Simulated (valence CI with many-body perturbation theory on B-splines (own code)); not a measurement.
## Ds95+: electric-dipole lines

Computed by valence CI with perturbative core correlation (CI+MBPT): five valence electrons over a frozen Dirac-Fock core [Ne], a basis of 9 s, 9 p, 8 d, 6 f, 3 g, 1 h functions for each j, with the one-electron correlation potential Σ1 (screened to all orders), the two-electron term Σ2, the three-electron term Σ3, Breit, model QED; selected single and double excitations, second order for the rest (own B-spline code, finite nucleus).

The last digits are not significant, and no measured levels were compared; by estimate large intervals hold to a few tenths of a per cent, small ones and those within an open d or f shell to about a per cent. Among the levels kept, up to 620 cm⁻¹ of a level comes from second order outside the variational space, and about a tenth of that is noise between levels of different J, which matters for small intervals.

Lines 51 to 100 of 223 in falling wavelength, among levels below 33289 × 10³ cm⁻¹, chosen from the strongest by gf and those to the six lowest levels. Wavelengths and rates use the calculated energies. Electric multipoles are in the length gauge, E1 and E2 with the static RPA response of the core. Weak lines are less certain than strong ones. Lines between different terms over intervals too small for the method are left out, as are lines whose strength nearly cancels. The highest levels of a list are the least certain.

Levels are named by their leading jj configuration (3d3/2^4 stands for four electrons in 3d with j = 3/2), which in mixed levels can hold well under half, so a name can repeat and another be missing. Letters in brackets count levels of one name in rising energy.

| λ vac (nm) | Upper | Lower | A (s⁻¹) | S (a.u.) with core polarisation | S without |
| --- | --- | --- | --- | --- | --- |
| 3.362 | (3s^2 3p1/2 3d3/2^2) J=5/2 | (3s^2 3p1/2 3p3/2 3d3/2) J=3/2 [b] | 1.56e+10 | 1.76e-03 | 1.77e-03 |
| 3.356 | (3s 3p1/2^2 3p3/2 3d3/2) J=3/2 [b] | (3s^2 3p1/2 3p3/2 3d3/2) J=1/2 [b] | 5.22e+10 | 3.89e-03 | 3.93e-03 |
| 3.346 | (3s^2 3p1/2 3d3/2 3d5/2) J=9/2 | (3s^2 3p1/2 3p3/2 3d5/2) J=7/2 [b] | 7.10e+09 | 1.31e-03 | 1.32e-03 |
| 3.332 | (3s^2 3p1/2 3d3/2 3d5/2) J=5/2 [b] | (3s^2 3p1/2 3p3/2 3d5/2) J=5/2 [b] | 1.03e+10 | 1.13e-03 | 1.14e-03 |
| 3.329 | (3s 3p1/2^2 3d3/2^2) J=5/2 | (3s^2 3p1/2 3d3/2^2) J=5/2 | 4.78e+10 | 5.22e-03 | 5.28e-03 |
| 3.320 | (3s 3p1/2^2 3d3/2^2) J=5/2 | (3s 3p1/2^2 3p3/2 3d3/2) J=3/2 [b] | 5.84e+10 | 6.33e-03 | 6.39e-03 |
| 3.315 | (3s^2 3p1/2 3p3/2 3d3/2) J=3/2 [b] | (3s^2 3p1/2 3p3/2^2) J=5/2 | 9.48e+10 | 6.82e-03 | 6.89e-03 |
| 3.303 | (3s 3p1/2^2 3p3/2 3d5/2) J=7/2 [a] | (3s^2 3p1/2 3p3/2 3d5/2) J=7/2 [a] | 1.34e+10 | 1.91e-03 | 1.93e-03 |
| 3.295 | (3s 3p1/2^2 3p3/2 3d5/2) J=7/2 [b] | (3s^2 3p1/2 3p3/2 3d5/2) J=9/2 | 1.00e+11 | 1.42e-02 | 1.43e-02 |
| 3.287 | (3s^2 3p1/2 3p3/2 3d3/2) J=5/2 [a] | (3s^2 3p1/2 3p3/2^2) J=3/2 | 2.34e+09 | 2.46e-04 | 2.49e-04 |
| 3.274 | (3s^2 3p1/2 3p3/2 3d3/2) J=7/2 | (3s^2 3p1/2 3p3/2^2) J=5/2 | 7.69e+09 | 1.07e-03 | 1.08e-03 |
| 3.269 | (3s^2 3p1/2 3p3/2 3d3/2) J=1/2 [a] | (3s^2 3p1/2 3p3/2^2) J=3/2 | 9.31e+08 | 3.21e-05 | 3.24e-05 |
| 3.260 | (3s 3p1/2^2 3p3/2 3d3/2) J=3/2 [b] | (3s^2 3p1/2 3p3/2 3d3/2) J=5/2 [a] | 6.04e+10 | 4.13e-03 | 4.18e-03 |
| 3.250 | (3s^2 3p1/2 3d3/2^2) J=5/2 | (3s^2 3p1/2 3p3/2 3d3/2) J=5/2 [a] | 1.16e+10 | 1.18e-03 | 1.19e-03 |
| 3.235 | (3s 3p1/2^2 3p3/2 3d3/2) J=3/2 [a] | (3s 3p1/2^2 3p3/2^2) J=5/2 | 4.73e+10 | 3.16e-03 | 3.19e-03 |
| 3.216 | (3s^2 3p1/2 3d3/2 3d5/2) J=5/2 [a] | (3s^2 3p1/2 3p3/2 3d5/2) J=3/2 [a] | 1.53e+10 | 1.51e-03 | 1.52e-03 |
| 3.207 | (3s^2 3p1/2^2 3d3/2) J=3/2 | (3s^2 3p1/2^2 3p3/2) J=3/2 | 3.25e+10 | 2.12e-03 | 2.13e-03 |
| 3.194 | (3s^2 3p1/2 3p3/2 3d3/2) J=1/2 [b] | (3s^2 3p1/2 3p3/2^2) J=3/2 | 1.63e+10 | 5.24e-04 | 5.28e-04 |
| 3.184 | (3s 3p1/2^2 3p3/2 3d3/2) J=1/2 [b] | (3s^2 3p1/2 3p3/2 3d3/2) J=3/2 [b] | 1.58e+11 | 5.02e-03 | 5.08e-03 |
| 3.184 | (3s 3p1/2^2 3d3/2^2) J=1/2 | (3s 3p1/2^2 3p3/2 3d3/2) J=1/2 [b] | 8.78e+10 | 2.80e-03 | 2.83e-03 |
| 3.180 | (3s^2 3p1/2 3p3/2 3d3/2) J=3/2 [b] | (3s^2 3p1/2 3p3/2^2) J=3/2 | 8.73e+08 | 5.54e-05 | 5.65e-05 |
| 3.168 | (3s^2 3p1/2 3d3/2^2) J=1/2 | (3s^2 3p1/2 3p3/2 3d3/2) J=1/2 [c] | 4.80e+10 | 1.51e-03 | 1.52e-03 |
| 3.165 | (3s 3p1/2^2 3p3/2 3d3/2) J=3/2 [b] | (3s^2 3p1/2 3p3/2 3d3/2) J=3/2 [a] | 1.68e+10 | 1.05e-03 | 1.06e-03 |
| 3.157 | (3s 3p1/2^2 3p3/2 3d5/2) J=3/2 [b] | (3s^2 3p1/2 3p3/2 3d5/2) J=5/2 [a] | 2.18e+10 | 1.36e-03 | 1.37e-03 |
| 3.142 | (3s 3p1/2^2 3p3/2 3d5/2) J=7/2 [b] | (3s^2 3p1/2 3p3/2 3d5/2) J=7/2 [a] | 4.48e+10 | 5.49e-03 | 5.55e-03 |
| 3.131 | (3s 3p1/2^2 3d3/2^2) J=3/2 | (3s 3p1/2^2 3p3/2 3d3/2) J=3/2 [a] | 3.90e+10 | 2.36e-03 | 2.38e-03 |
| 3.122 | (3s 3p1/2^2 3d3/2^2) J=5/2 | (3s 3p1/2^2 3p3/2 3d3/2) J=7/2 | 2.37e+10 | 2.13e-03 | 2.15e-03 |
| 3.117 | (3s^2 3p1/2 3d3/2 3d5/2) J=3/2 [a] | (3s^2 3p1/2 3p3/2 3d5/2) J=5/2 [a] | 1.86e+10 | 1.11e-03 | 1.12e-03 |
| 3.101 | (3s 3p1/2^2 3p3/2 3d3/2) J=7/2 | (3s 3p1/2^2 3p3/2^2) J=5/2 | 1.75e+10 | 2.06e-03 | 2.08e-03 |
| 3.019 | (3s 3p1/2^2 3p3/2 3d3/2) J=5/2 [b] | (3s^2 3p1/2 3p3/2 3d3/2) J=7/2 | 4.26e+10 | 3.47e-03 | 3.51e-03 |
| 3.017 | (3s^2 3p1/2 3d3/2 3d5/2) J=7/2 [a] | (3s^2 3p1/2 3p3/2 3d5/2) J=7/2 [a] | 1.02e+10 | 1.11e-03 | 1.12e-03 |
| 3.016 | (3s 3p1/2^2 3d3/2^2) J=1/2 | (3s 3p1/2^2 3p3/2 3d3/2) J=3/2 [b] | 3.67e+10 | 9.92e-04 | 1.00e-03 |
| 3.007 | (3s^2 3p1/2 3d3/2 3d5/2) J=9/2 | (3s^2 3p1/2 3p3/2 3d5/2) J=9/2 | 3.68e+10 | 4.94e-03 | 4.99e-03 |
| 2.978 | (3s 3p1/2^2 3d3/2^2) J=5/2 | (3s 3p1/2^2 3p3/2 3d3/2) J=5/2 [a] | 1.82e+10 | 1.42e-03 | 1.43e-03 |
| 2.896 | (3s 3p1/2^2 3p3/2 3d3/2) J=5/2 [b] | (3s^2 3p1/2 3p3/2 3d3/2) J=5/2 [a] | 1.77e+10 | 1.27e-03 | 1.28e-03 |
| 2.890 | (3s^2 3p1/2 3d3/2^2) J=3/2 | (3s^2 3p1/2 3p3/2 3d3/2) J=5/2 [b] | 2.85e+10 | 1.36e-03 | 1.37e-03 |
| 2.836 | (3s^2 3p1/2 3p3/2 3d3/2) J=1/2 [c] | (3s^2 3p1/2 3p3/2^2) J=1/2 | 9.65e+09 | 2.17e-04 | 2.21e-04 |
| 2.829 | (3s^2 3p1/2 3p3/2 3d3/2) J=5/2 [b] | (3s^2 3p1/2 3p3/2^2) J=5/2 | 9.20e+09 | 6.17e-04 | 6.24e-04 |
| 2.783 | (3s^2 3p1/2 3p3/2 3d3/2) J=3/2 [c] | (3s^2 3p1/2 3p3/2^2) J=1/2 | 4.41e+09 | 1.88e-04 | 1.89e-04 |
| 2.775 | (3s^2 3p1/2 3d3/2 3d5/2) J=5/2 [c] | (3s^2 3p1/2 3p3/2 3d5/2) J=7/2 [b] | 1.50e+10 | 9.47e-04 | 9.61e-04 |
| 2.730 | (3s^2 3p1/2 3p3/2 3d3/2) J=5/2 [b] | (3s^2 3p1/2 3p3/2^2) J=3/2 | 2.66e+09 | 1.60e-04 | 1.61e-04 |
| 2.623 | (3s^2 3p1/2 3p3/2 3d3/2) J=3/2 [c] | (3s^2 3p1/2 3p3/2^2) J=5/2 | 1.85e+10 | 6.59e-04 | 6.69e-04 |
| 2.581 | (3s^2 3p1/2 3p3/2 3d3/2) J=1/2 [c] | (3s^2 3p1/2 3p3/2^2) J=3/2 | 2.29e+10 | 3.88e-04 | 3.92e-04 |
| 2.537 | (3s^2 3p1/2 3p3/2 3d3/2) J=3/2 [c] | (3s^2 3p1/2 3p3/2^2) J=3/2 | 2.14e+09 | 6.88e-05 | 7.01e-05 |
| 2.532 | (3s^2 3p1/2 3d3/2 3d5/2) J=7/2 [b] | (3s^2 3p1/2 3p3/2 3d5/2) J=9/2 | 1.33e+10 | 8.51e-04 | 8.63e-04 |
| 1.600 | (3s 3p1/2^2 3p3/2 3d5/2) J=3/2 [a] | (3s^2 3p1/2 3p3/2 3d3/2) J=3/2 [c] | 1.91e+11 | 1.55e-03 | 1.56e-03 |
| 1.583 | (3s 3p1/2^2 3p3/2 3d5/2) J=3/2 [a] | (3s^2 3p1/2 3p3/2 3d3/2) J=1/2 [c] | 1.06e+11 | 8.27e-04 | 8.33e-04 |
| 1.548 | (3s 3p1/2^2 3p3/2 3d5/2) J=7/2 [a] | (3s^2 3p1/2 3p3/2 3d3/2) J=5/2 [b] | 1.14e+11 | 1.67e-03 | 1.68e-03 |
| 1.520 | (3s^2 3p1/2 3d3/2 3d5/2) J=5/2 [b] | (3s^2 3p1/2 3p3/2 3d3/2) J=3/2 [c] | 1.07e+11 | 1.11e-03 | 1.12e-03 |
| 1.514 | (3s 3p1/2^2 3p3/2 3d5/2) J=1/2 | (3s^2 3p1/2 3p3/2 3d3/2) J=1/2 [c] | 2.73e+11 | 9.35e-04 | 9.42e-04 |

Run time: the calculation behind this took 2.8 min (wall time) on one thread of Arm Neoverse V1. The host was shared with other jobs.
